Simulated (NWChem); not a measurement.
```tsv
	SMILES	formula	geometry optimised at
A	[OH][Cu]<-[OH2]	CuH3O2	B3LYP/6-31G* (spherical d)
B	[Zr](=[NH])([NH2])[NH2]	ZrN3H5	PBE0/def2-SVP
C	[CH3][SnH2][OH]	CH6OSn	PBE0/def2-SVP
D	[NH2][Mg][F]	MgNH2F	B3LYP/6-31G* (spherical d)
```

### Question
Rank by dipole moment, lowest first, as NWChem gives it at PBE/def2-SVP; def2 core potentials past Kr. Flexible species stand in one conformer each, which need not be the lowest.

### Answer
C (2.05 D), D (2.31 D), B (2.83 D), A (5.94 D)
